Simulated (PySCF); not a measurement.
C₆H₄S, SMILES C#Cc1ccsc1. Heavy atoms are numbered as in [CH:1]#[C:2][c:3]1[cH:4][cH:5][s:6][cH:7]1. Hydrogens are named by the atom that carries them.

The structure is a stationary point at B3LYP-D3(BJ)/def2-SVP.

Level of theory: PBE/def2-TZVP in PySCF.

Atomic charges (e), one atom of each kind:

| atom | IAO | meta-Löwdin | Löwdin | Mulliken |
|---|---|---|---|---|
| C1 (CH) | -0.24 | -0.21 | -0.09 | [?] |
| C2 | -0.02 | -0.03 | -0.07 | [?] |
| C3 | -0.04 | -0.02 | -0.21 | [?] |
| C4 (CH) | -0.17 | -0.14 | -0.16 | -0.23 |
| C5 (CH) | -0.32 | -0.27 | -0.39 | -0.12 |
| S6 | 0.38 | 0.32 | 0.72 | 0.06 |
| C7 (CH) | -0.32 | -0.26 | -0.35 | -0.20 |
| H on C1 | 0.20 | 0.17 | 0.13 | 0.16 |
| H on C4 | 0.17 | 0.14 | 0.15 | 0.12 |
| H on C5 | 0.18 | 0.15 | 0.13 | [?] |
| H on C7 | 0.18 | 0.15 | 0.14 | [?] |

### Question
Fill in the missing entries. (An estimate is asked for; the answer gives what the named calculation found.)

### Answer

- C1 (CH), Mulliken: -0.14
- C2, Mulliken: 0.05
- C3, Mulliken: 0.01
- H on C5, Mulliken: 0.14
- H on C7, Mulliken: 0.15

Computed Mayer and Wiberg (Löwdin basis) orders of the bonds:
| bond | Mayer | Wiberg |
|---|---|---|
| C1–C2 | 2.63 | 2.88 |
| C2–C3 | 1.16 | 1.29 |
| C3–C4 | 1.21 | 1.31 |
| C4–C5 | 1.68 | 1.82 |
| C5–S6 | 1.23 | 1.55 |
| C3–C7 | 1.55 | 1.61 |
| S6–C7 | 1.32 | 1.59 |
